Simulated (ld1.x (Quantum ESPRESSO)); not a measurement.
**Before and after: PAW potential for Rn**

ld1.x (Quantum ESPRESSO) 7.5 input, shortened:

```
&input
   title='Rn', zed=86., rel=1, dft='PBE', iswitch=3,
   config='[Xe] 4f14 5d10 6s2 6p6'
 /
 &inputp
   pseudotype=3, lpaw=.true., tm=.true., lloc=-1, rcloc=1.55,
   nlcc=.true., new_core_ps=.true., rcore=1.25,
   which_augfun='BG', rmatch_augfun=1.50
 /
6
6S  1  0   2.00   0.00  1.40  1.95  0.0
6S  1  0   0.00  -0.45  1.40  1.95  0.0
6P  2  1   6.00   0.00  1.35  1.80  0.0
6P  2  1   0.00   2.10  1.35  1.80  0.0
5D  3  2  10.00   0.00  1.35  1.55  0.0
5D  3  2   0.00  -2.75  1.35  1.55  0.0
 &test
   configts(1)='5d10 6s2 6p6'
 /
```

Change: local potential all-electron potential smoothed inside 1.20 bohr (lloc = -2).

Cutoffs: the cutoffs (Ry, on a coarse ladder) from which the occupation-weighted sum of valence levels, in a spherical-Bessel basis at the reference potential, stays within 10 and 1 mRy of its value at 400 Ry; they do not see the model core or the augmentation charge, which bear on the density cutoff. Errors are all-electron minus pseudo energies relative to the spin-unpolarised reference configuration.

Task: What does the change do?

Result: The potential gets softer (70 Ry and 110 Ry → 60 Ry and 110 Ry); both files keep a bound ghost (p, s); of the 7 tests that both files solve, the error grows in 1 and shrinks in 0 by more than 15 % and 0.3 meV (median size 42.4 → 42.5 meV).

| quantity | base | changed |
| --- | --- | --- |
| cutoff, loose | 70 Ry | 60 Ry |
| cutoff, tight | 110 Ry | 110 Ry |
| bound ghosts | s, p | s, p |
| error for 5d10 6s2 6p5, meV [ΔE 11.75 eV] | -6.7 | -6.8 |
| error for 5d10 6s2 6p4, meV [ΔE 32.13 eV] | -20 | -20 |
| error for 5d10 6s2 6p3, meV [ΔE 61.84 eV] | -42 | -42 |
| error for 5d10 6s2 6p2, meV [ΔE 101.42 eV] | -75 | -75 |
| error for 5d10 6s2 6p5.5, meV [ΔE 4.85 eV] | -2.5 | -2.6 |
| error for 5d9 6s2 6p6, meV [ΔE 53.26 eV] | -206 | -219 |
| error for 5d10 6s1 6p6, meV [ΔE 26.72 eV] | -51 | -61 |
| s: phases at 2.15 bohr within 0.05 rad from the reference energy up to (Ry; the scan ends near 5) | to the end of the scan | to the end of the scan |
| p: phases at 2.15 bohr within 0.05 rad from the reference energy up to (Ry; the scan ends near 5) | to the end of the scan | to the end of the scan |
| d: phases at 2.15 bohr within 0.05 rad from the reference energy up to (Ry; the scan ends near 5) | to the end of the scan | to the end of the scan |
| lowest overlap eigenvalue by channel | s 0.26, p 0.54, d 0.90 | s 0.27, p 0.54, d 0.93 |

Base: ld1.x warns that Blöchl-style (BG) augmentation functions are not a good idea. Changed file: ld1.x warns that Blöchl-style (BG) augmentation functions are not a good idea. A true bound ghost makes a file unfit for plane-wave use even where its test errors are small: the radial tests pick states by their node count and pass the ghost by.

Timing: two timed runs behind this took 2.2 s of wall time each, on one thread (processor not recorded).
